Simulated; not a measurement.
Species: Bk XVII. Configuration: [Hg] 5f1.

All-electron calculation, Dirac Kohn-Sham, relativistic LDA (MacDonald-Vosko exchange, VWN5 correlation), spin-unpolarised, spherical densities, finite nucleus; open shells fill j = l - 1/2 first; Fermi nuclear charge, rms radius 5.82 fm (estimated from 0.836 A^(1/3) + 0.57 fm). Program: a radial shooting solver on a logarithmic mesh with Libxc functionals.

Energy parts (hartree):
part                       energy
total                 -32027.6569
kinetic                40192.1501
electron-nucleus      -82718.6986
Hartree                10915.9225
exchange-correlation    -417.0308

Orbitals (lengths in bohr, moments of r in powers of bohr; <r^-3> diverges for s and p1/2):
orbital  occ.  eigenvalue (hartree)  <r^-3>      <r>      <r^2>  small-component weight
1s1/2       2             -4812.128       -  0.01267  0.0002273                1.43e-01
2s1/2       2             -927.4050       -  0.05230   0.003315                3.41e-02
2p1/2       2             -897.6846       -  0.04200   0.002253                3.43e-02
2p3/2       4             -717.1531   42420  0.05287   0.003409                2.84e-02
3s1/2       2             -246.8534       -   0.1364    0.02145                1.18e-02
3p1/2       2             -233.0262       -   0.1276    0.01913                1.18e-02
3p3/2       4             -190.7830   10780   0.1470    0.02515                1.00e-02
3d3/2       4             -168.8633    1935   0.1263    0.01871                9.95e-03
3d5/2       6             -160.5034    1444   0.1319    0.02030                9.53e-03
4s1/2       2             -73.16651       -   0.2945    0.09807                4.39e-03
4p1/2       2             -66.77447       -   0.2916    0.09695                4.30e-03
4p3/2       4             -55.41432    2941   0.3292     0.1231                3.62e-03
4d3/2       4             -45.23518   502.2   0.3232     0.1203                3.41e-03
4d5/2       6             -43.16877   363.9   0.3342     0.1284                3.25e-03
4f5/2       6             -29.71083   93.45   0.3176     0.1174                2.92e-03
4f7/2       8             -29.14329   86.86   0.3229     0.1212                2.86e-03
5s1/2       2             -25.11117       -   0.5961     0.3970                1.54e-03
5p1/2       2             -22.47723       -   0.6132     0.4217                1.44e-03
5p3/2       4             -19.47031   784.4   0.6852     0.5255                1.21e-03
5d3/2       4             -15.50751   119.3   0.7359     0.6106                1.04e-03
5d5/2       6             -15.02260   86.14   0.7574     0.6462                9.90e-04
5f5/2       1             -10.39361   16.77   0.8793     0.8805                7.16e-04
5f7/2       0             -10.29370   15.62   0.8896     0.9007                7.02e-04
6s1/2       2             -11.48690       -    1.127      1.406                5.68e-04
6p1/2       0             -10.45144       -    1.181      1.547                5.26e-04
6p3/2       0              -9.52246   250.6    1.288      1.840                4.66e-04
7s1/2       0              -6.65113       -    1.857      3.821                2.89e-04

The highest occupied level is 5f5/2 at -282.82 eV. The configuration is held as typed, so some empty levels lie below it. The electron density at the nucleus is 9.278e+06 e/bohr^3.

Cost: the run behind this took 0.17 s on one thread (processor not recorded).
